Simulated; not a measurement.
Question: Hs XVIII, 91 electrons, occupied as [Rn] 5f5. Method: scalar-relativistic Kohn-Sham, LDA (Slater exchange, VWN5 correlation), spin-polarised, spherical densities, finite nucleus; open shells are filled with parallel spins first (spin-orbit coupling, left out, can overturn this in heavy ions); Fermi nuclear charge, rms radius 5.97 fm (estimated from 0.836 A^(1/3) + 0.57 fm); computed with a radial shooting solver on a logarithmic mesh with Libxc functionals. Some entries of the table are withheld. Estimate them.

| orbital | occ. | eigenvalue (Ry) | <r> (bohr) | r(max) (bohr) |
|---|---|---|---|---|
| 1s down | 1 | -12817.31 | 0.01052 | 0.005810 |
| 1s up | 1 | -12817.31 | 0.01052 | 0.005810 |
| 2s up | 1 | -2586.116 | 0.04411 | 0.03685 |
| 2s down | 1 | -2586.108 | 0.04411 | 0.03685 |
| 2p up | 3 | -2000.358 | 0.04360 | 0.03348 |
| 2p down | 3 | -2000.349 | 0.04360 | 0.03348 |
| 3s up | 1 | -707.1638 | 0.1147 | 0.1060 |
| 3s down | 1 | -707.0553 | 0.1147 | 0.1060 |
| 3p up | 3 | -549.9562 | 0.1232 | 0.1133 |
| 3p down | 3 | -549.8388 | 0.1232 | 0.1133 |
| 3d up | 5 | -446.6993 | 0.1133 | 0.09361 |
| 3d down | 5 | -446.6013 | 0.1133 | 0.09360 |
| 4s up | 1 | -217.8708 | 0.2448 | 0.2347 |
| 4s down | 1 | -217.7915 | 0.2448 | 0.2347 |
| 4p up | 3 | -166.7956 | 0.2717 | 0.2596 |
| 4p down | 3 | -166.7209 | 0.2717 | 0.2597 |
| 4d up | 5 | -127.4605 | 0.2803 | 0.2621 |
| 4d down | 5 | -127.3772 | 0.2802 | 0.2621 |
| 4f up | 7 | -89.93162 | 0.2668 | 0.2211 |
| 4f down | 7 | -89.81848 | 0.2667 | 0.2212 |
| 5s up | 1 | -74.78415 | 0.4822 | 0.4684 |
| 5s down | 1 | -74.48169 | 0.4816 | 0.4679 |
| 5p up | 3 | -57.53566 | 0.5483 | 0.5298 |
| 5p down | 3 | -57.18244 | 0.5479 | 0.5291 |
| 5d up | 5 | -42.96536 | 0.6090 | 0.5791 |
| 5d down | 5 | -42.59851 | 0.6091 | 0.5784 |
| 6s up | 1 | -31.56113 | 0.9092 | 0.8911 |
| 6s down | 1 | -31.31727 | 0.9129 | 0.8931 |
| 5f up | 5 | -29.13950 | 0.6888 | 0.6300 |
| 5f down | 0 | -28.78547 | 0.6907 | 0.6296 |
| 6p up | 3 | -25.65206 | (1) | 1.025 |
| 6p down | 3 | -25.47906 | (2) | 1.028 |

Answer: 
(1) 6p up <r> (bohr): 1.044
(2) 6p down <r> (bohr): 1.050

Cost: the calculation behind this took 0.34 s on one thread (processor not recorded).
